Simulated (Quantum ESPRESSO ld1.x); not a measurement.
Values are calculated unless marked as measured or tabulated.
At+, configuration [Hg] 6p4 (the NIST ground configuration). Code: ld1.x of Quantum ESPRESSO 7.5. Model: Dirac Kohn-Sham, PBEsol, spin-unpolarised, spherical densities, point nucleus; open shells are shared between the two j in proportion to 2j + 1; speed of light set to 102.777 atomic units (0.75 times the physical value, a model run). Some entries of the table are withheld. Estimate them.

orbital,occ.,eigenvalue (eV),r(max) (bohr),<1/r> (bohr^-1)
1s1/2,2,-109637,0.006690,149.2
2s1/2,2,-21285.1,0.04518,39.47
2p1/2,2,-20361.2,0.02956,38.95
2p3/2,4,-14094.1,0.04629,21.44
3s1/2,2,-5205.05,(1),13.23
3p1/2,2,-4823.12,0.1222,12.99
3p3/2,4,-3392.21,0.1559,8.469
3d3/2,4,-2880.15,0.1195,8.333
3d5/2,6,-2659.05,0.1275,7.714
4s1/2,2,-1258.06,0.3040,5.304
4p1/2,2,(2),(3),5.130
4p3/2,4,(4),(5),3.639
4d3/2,4,-511.704,0.3576,3.426
4d5/2,6,-462.455,0.3753,3.208
5s1/2,2,(6),0.6535,2.150
5p1/2,2,-190.139,0.6789,1.997
4f5/2,6,(7),0.3286,2.871
4f7/2,8,(8),0.3366,2.793
5p3/2,4,-115.444,0.8339,1.482
5d3/2,4,-47.3702,0.9479,1.200
5d5/2,6,-40.5948,1.001,1.118
6s1/2,2,-35.2110,(9),0.8028
6p1/2,1.33333,-21.1808,1.697,0.6703
6p3/2,2.66667,-12.6930,2.223,0.4854

Answer. 
(1) 3s1/2 r(max) (bohr): 0.1330
(2) 4p1/2 eigenvalue (eV): -1095.53
(3) 4p1/2 r(max) (bohr): 0.3004
(4) 4p3/2 eigenvalue (eV): -732.655
(5) 4p3/2 r(max) (bohr): 0.3675
(6) 5s1/2 eigenvalue (eV): -248.842
(7) 4f5/2 eigenvalue (eV): -185.722
(8) 4f7/2 eigenvalue (eV): -174.950
(9) 6s1/2 r(max) (bohr): 1.494

The run behind this took 0.85 s on one thread (processor not recorded).
